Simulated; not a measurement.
Isolated molecules relaxed with PBE0-D4/def2-TZVP; ΔE leaves out vibrations. CCSD(T)/CBS adds triple-zeta CCSD(T) − MP2 to the extrapolated MP2 energy (def2 sets, frozen cores). This one scheme is used for every species. DFT in def2-TZVPP. B3LYP here is the variant with VWN-RPA as its local correlation; programs differ in this. For Se outer-core shells are correlated without core-valence functions, which leaves a few kJ/mol of doubt a bond. Scalar relativity is left out up to krypton. Each species was taken in one conformer, which may not be the lowest.

Consider the formal exchange of groups at the Se–C bond: `FC[Se][SiH3]` + `N[SiH3]` → `N[SiH2][Se][SiH3]` + fluoromethane.

```json
{"species": "`FC[Se][SiH3]`", "B3LYP energy (Eh)": "-2832.13861"}
{"species": "`N[SiH3]`", "B3LYP energy (Eh)": "-347.33119"}
{"species": "`N[SiH2][Se][SiH3]`", "B3LYP energy (Eh)": "-3039.70525"}
{"species": "`CF`", "B3LYP energy (Eh)": "-139.80812"}
```

Problem. Work out ΔE.

Solution. ΔE = (-3039.70525) + (-139.80812) − (-2832.13861) − (-347.33119) = -0.04357 Eh = -27.3 kcal/mol. CCSD(T)/CBS gives -30.1 kcal/mol.

Largest T1 diagnostic among the species: 0.011.

From PBE to PBE0 (25 % exact exchange), in def2-TZVPP and without D4, ΔE moves by −1.6 kcal/mol. The D4 term adds −1.6 kcal/mol with B3LYP and −0.9 kcal/mol with PBE0; it sums over pairs of atoms, weighted by their polarisabilities, and B3LYP, whose exchange is more repulsive, gets the larger term.

Wall times of runs on species here (5 to 11 atoms): PBE0-D4/def2-TZVPP single point (4 runs), 0.55 to 3.9 s each; PBE0-D4/def2-TZVP vibrational analysis (2 runs), 7.5 to 15 s each; PBE0-D4/def2-TZVP relaxation (4 runs), 4 s to 2.7 min each; CCSD(T)/def2-TZVPP single point (4 runs), 1.5 s to 3.4 min each. They ran on 2 to 4 threads of various AMD EPYC and Arm Neoverse processors (where recorded). Some hosts were shared, so the times are rough. The program was a development build.
